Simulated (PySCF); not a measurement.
Relativistic effects on the NMR shieldings of In(CNMe)F3, C2H3F3InN

Geometry:
```json
{"atom": "In1", "x (Å)": "-0.027", "y (Å)": "-0.026", "z (Å)": "-2.567"}
{"atom": "C2", "x (Å)": "0.035", "y (Å)": "-0.017", "z (Å)": "-0.217"}
{"atom": "N3", "x (Å)": "0.048", "y (Å)": "-0.005", "z (Å)": "0.940"}
{"atom": "C4", "x (Å)": "0.049", "y (Å)": "0.012", "z (Å)": "2.349"}
{"atom": "H5", "x (Å)": "-0.988", "y (Å)": "-0.015", "z (Å)": "2.713"}
{"atom": "H6", "x (Å)": "0.537", "y (Å)": "0.930", "z (Å)": "2.703"}
{"atom": "H7", "x (Å)": "0.591", "y (Å)": "-0.867", "z (Å)": "2.724"}
{"atom": "F8", "x (Å)": "1.895", "y (Å)": "-0.030", "z (Å)": "-2.926"}
{"atom": "F9", "x (Å)": "-1.011", "y (Å)": "1.639", "z (Å)": "-2.861"}
{"atom": "F10", "x (Å)": "-1.002", "y (Å)": "-1.697", "z (Å)": "-2.856"}
```

[PySCF integrals, density fitting: GIAO shieldings; PBE0/pcSseg-1 (x2c-TZVPall-2c with s functions decontracted on In), no solvent, Gaussian nuclear model, structure from PBE0-D3(BJ)/def2-SVP]

Equivalent atoms are averaged.

Isotropic shieldings, scalar-relativistic X2C:
```tsv
atoms	σ (ppm)
In1	3484
F8/F9/F10	390.8
N3	84.4
C2	38.9
C4	157.6
H5/H6/H7	27.83
```

Q: What does spin–orbit coupling add to each value?

A: 
```tsv
atoms	place against the nearest atom past Zn	spin change	σ, full (ppm)
In1	itself	+826	4310
F8/F9/F10	bonded	+1.5	392.3
N3	2 bonds away	+0.3	84.8
C2	bonded	-3.8	35.1
C4	3 bonds away	+0.5	158.1
H5/H6/H7	4 bonds away	+0.02	27.84
```

Spin change: spin–orbit X2C less spin-free X2C; at a heavy nucleus it also holds the spin-dependent field terms, which shield all compounds of the element alike (a few ppm at F already). Among H and C the largest spin change is at C2 (bonded): deshielded by 3.8 ppm, so its chemical shift rises against a spin-free estimate.

Q: How much does spin–orbit coupling lower the total energy, and what happens to the HOMO–LUMO gap?

A: With screened-nuclear spin–orbit coupling the energy falls by 19.7 eV, nearly all of it in the cores of the heavy atoms; the gap goes from 8.06 to 8.04 eV.

Of two timed runs behind this (inputs of 10 atoms), the shorter needed 63 s of wall time and the longer 3 min, on one thread of Arm Neoverse V1. The hosts were shared, so the times are rough.
